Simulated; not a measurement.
Ru(C5H4Me)(CO)2(GeH3) (C₈H₁₀GeO₂Ru) was relaxed with r2SCAN-D4 (def2-SVP) in these states: neutral singlet, neutral triplet. The geometries follow in no particular order.

In the def2 sets Ru takes a core potential; there is no spin–orbit coupling.

A:

```xyz
22

Ru   -0.580    0.128   -0.531
C     1.400   -1.061    0.087
C     1.563   -2.527   -0.149
C     1.754    0.000   -0.837
C     1.541    1.249   -0.202
C     0.929    0.982    1.059
C     0.912   -0.440    1.262
H     0.851   -3.109    0.457
H     2.582   -2.854    0.124
H     1.408   -2.785   -1.208
H     2.183   -0.149   -1.830
H     1.703    2.233   -0.641
H     0.645    1.731    1.800
H     0.525   -0.953    2.142
C    -1.950   -1.181   -0.074
O    -2.959   -1.742   -0.238
C    -1.206    1.160   -1.946
O    -1.665    1.771   -2.821
Ge   -2.157    1.636    0.673
H    -1.695    3.108    0.584
H    -2.194    1.251    2.169
H    -3.590    1.553    0.119
```

B:

```xyz
22

Ru    0.170    0.282   -0.611
C    -1.252   -0.355    1.065
C    -2.267    0.512    1.740
C    -1.468   -1.199   -0.065
C    -0.254   -1.925   -0.334
C     0.712   -1.535    0.640
C     0.113   -0.555    1.490
H    -1.804    1.408    2.178
H    -2.757   -0.044    2.558
H    -3.048    0.835    1.036
H    -2.403   -1.288   -0.620
H    -0.105   -2.659   -1.125
H     1.730   -1.917    0.721
H     0.590   -0.068    2.341
C     0.164    2.113   -0.337
O     0.137    3.250   -0.118
C    -0.085    0.495   -2.434
O    -0.271    0.599   -3.572
Ge    2.591    0.493   -1.070
H     3.146   -0.795   -1.725
H     3.389    0.690    0.243
H     2.973    1.662   -2.001
```

Task: Judge from the bond lengths which geometry belongs to which state (an estimate).

Result: A is the neutral triplet (Ru1–C5 2.421 Å, Ru1–C7 2.400 Å, Ru1–C2 2.390 Å); B is the neutral singlet (Ru1–C5 2.264 Å, Ru1–C7 2.263 Å, Ru1–C2 2.289 Å).

At PBE0-D4/def2-SVP a singlet lies 2.73 eV below the neutral triplet.

Cost: of two timed runs behind this (r2SCAN-D4/def2-SVP relaxation; inputs of 22 atoms), the shorter took 95 s of wall time and the longer 3 min, on 4 threads of Arm Neoverse V2. Launch command: `dft run in.yaml --threads 4 --pin off --events-out ev --progress --plain --max-ram 6963MiB`. The hosts were shared, so the times are rough. The program was a development build.
